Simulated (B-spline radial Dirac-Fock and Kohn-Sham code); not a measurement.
Binding energies of Am⁸³⁺ at several levels of theory

System: americium as Am⁸³⁺, 1s2 2s2 2p6 3s2.

The density-functional columns are spherical, spin-unpolarised Dirac-Kohn-Sham results without Breit or QED terms: −ε is minus the orbital energy of the initial state and ΔSCF the difference of two total energies. The reference in the last column comes from ΔSCF Dirac-Fock with Breit, self-energy and vacuum polarisation, finite nucleus, configuration average. All numbers are from a radial finite-basis atomic code, in eV; a selection of levels is shown. The Kohn-Sham columns are given as differences from the reference. For the 1s level of heavy atoms much of the gap between ΔSCF and the reference is the Breit and QED part, -806.0 eV here; for other levels the error of the functional can be larger.

```tsv
level	LDA −ε − DF	LDA ΔSCF − DF	Dirac-Fock
1s	-73.5	+813.6	133631.9
2s	-215.9	+3.8	31956.6
2p1/2	-113.7	+161.2	31200.2
2p3/2	-161.3	+59.6	26628.8
3s	-37.6	+48.7	13002.3
```

For the outermost level NIST gives 13000 ± 190 eV (theoretical); the differences from it are LDA −ε -35.26, LDA ΔSCF +51.04, Dirac-Fock +2.31 eV.

Values without a named source are computed, but for edge energies of neutral atoms, which are taken from tables.
